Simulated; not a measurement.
Md III, configuration [Rn] 5f13. Method: scalar-relativistic Kohn-Sham, PBE, spin-polarised, spherical densities, finite nucleus; open shells are filled with parallel spins first (spin-orbit coupling, left out, can overturn this in heavy ions); Fermi nuclear charge, rms radius 5.89 fm (estimated from 0.836 A^(1/3) + 0.57 fm); hard spherical wall at 10 bohr; computed with a radial shooting solver on a logarithmic mesh with Libxc functionals.

Normalised radial functions P(r) = r R(r), r in bohr:

r,6p down
0.001086,0.0036
0.001495,0.0059
0.002043,0.0095
0.002791,0.0154
0.003843,0.0247
0.005251,0.0388
0.007173,0.0595
0.009878,0.0887
0.0135,0.1237
0.01844,0.1583
0.02539,0.1757
0.03469,0.1470
0.04739,0.0474
0.06526,-0.1144
0.08915,-0.2339
0.1218,-0.1655
0.1677,0.1240
0.2291,0.3320
0.313,0.1121
0.4311,-0.3728
0.5889,-0.4174
0.8046,0.1719
1.108,0.8037
1.514,0.9146
2.068,0.6133
2.848,0.2538
3.891,0.0637
5.315,0.0080
7.32,0.0004
10,0.0000

6p down: eigenvalue -40.030 eV, 4 radial nodes at r = 0.0524, 0.149, 0.337, 0.747 bohr, <r> = 1.58 bohr, 90 % of the charge inside 2.29 bohr.

Timing: the calculation behind this took 0.47 s (wall time) on one thread of Arm Neoverse N1. The host was shared with other jobs.
